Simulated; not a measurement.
Calculated with an electronic-structure code (gas phase, PBE0-D4/def2-TZVP geometries, no zero-point term in ΔE). CCSD(T)/CBS is the MP2 limit (def2-TZVPP, def2-QZVPP) plus CCSD(T) − MP2 in def2-TZVPP, frozen cores. Functionals use def2-TZVPP. For Ga outer-core shells are correlated without core-valence functions, which leaves a few kJ/mol of doubt a bond. Scalar relativity is left out up to krypton. One conformer a species, not always the lowest.

Consider the redistribution: `CC[O][GaH2]` + `[Cl][Zn][Cl]` → `[Cl][GaH2]` + `CC[O][Zn][Cl]`.

`CC[O][GaH2]`:

Cartesian coordinates in Å:
```
C 0.423 0.675 -1.025
C 0.235 0.979 0.444
O -0.264 -0.077 1.221
Ga -0.728 -1.740 0.791
H 0.814 1.555 -1.541
H 1.130 -0.146 -1.177
H -0.522 0.398 -1.501
H 1.196 1.292 0.875
H -0.447 1.832 0.554
H -0.606 -2.248 -0.681
H -1.232 -2.521 2.040
```

`[Cl][Zn][Cl]`:

Cartesian coordinates in Å:
```
Cl -1.628 1.048 -0.771
Zn 0.000 0.000 0.000
Cl 1.628 -1.047 0.771
```

`[Cl][GaH2]`:

Z-matrix (Å, degrees):
```
Ga
Cl 1 2.149
H 1 1.556 2 115.2
H 1 1.556 2 115.2 3 -180.0
```

`CC[O][Zn][Cl]`:

```xyz
10

C     1.080    1.080    0.490
C     0.425   -0.107   -0.178
O    -0.945   -0.117    0.149
Zn   -2.135   -1.302   -0.388
Cl   -3.649   -2.623   -0.941
H     0.619    2.010    0.152
H     0.966    1.017    1.574
H     2.147    1.114    0.254
H     0.572   -0.040   -1.266
H     0.919   -1.032    0.154
```

```tsv
level	ΔE (kJ/mol)
CAM-B3LYP-D4	32.8
B2PLYP	29.4
PBE0	30.5
HF/def2-TZVPP	35.5
```

What does CCSD(T)/CBS give? (An estimate is asked.)

The calculation gave: +36.1 kJ/mol. The listed levels differ from it by -3.3, -6.7, -5.6, -0.6 kJ/mol.

What do rigid-rotor, harmonic-oscillator terms from PBE0-D4/def2-TZVP frequencies (298.15 K, 1 bar) make of the CCSD(T)/CBS value? (Estimate.)

Computed: ΔZPE = -1.8 kJ/mol, ΔH = +34.4 kJ/mol, ΔS = 17 J/(mol·K), ΔG = +29.2 kJ/mol. Modes under 50 cm⁻¹ make the entropy rough.

Largest T1 diagnostic among the species: 0.015.

The D4 term adds +4.2 kJ/mol with B3LYP and +2.1 kJ/mol with PBE0; it sums over pairs of atoms, weighted by their polarisabilities, and B3LYP, whose exchange is more repulsive, gets the larger term. Leaving LDA and LC-ωPBE aside and taking each functional with its dispersion term where it has one, the values, not all of them listed here, spread over 6.4 kJ/mol, from B2PLYP to BHLYP-D4. LDA lies +6.5 kJ/mol from PBE without D4. In def2-TZVPP, CCSD(T) changes the Hartree–Fock value by −3.4 kJ/mol (the triples alone add −0.3 kJ/mol) and MP2 by −5.2 kJ/mol.

B3LYP here is the variant with VWN-RPA as its local correlation; programs differ in this.

Wall-clock times of runs on species here (3 to 11 atoms): LC-wPBE/def2-TZVPP single point (4 runs), 0.6 to 3.5 s each; BHLYP-D4/def2-TZVPP single point (4 runs), 0.6 to 5 s each; B3LYP-D4/def2-TZVPP single point (4 runs), 0.8 to 7.5 s each; CCSD(T)/def2-QZVPP single point, 14 s; MP2/def2-QZVPP single point, 35 s; CCSD(T)/def2-TZVPP single point (2 runs), 1.4 s to 6.7 min each. They ran on 4 threads of Arm Neoverse V1 or Arm Neoverse V2 (where recorded). Some hosts were shared, and the program was a development build.
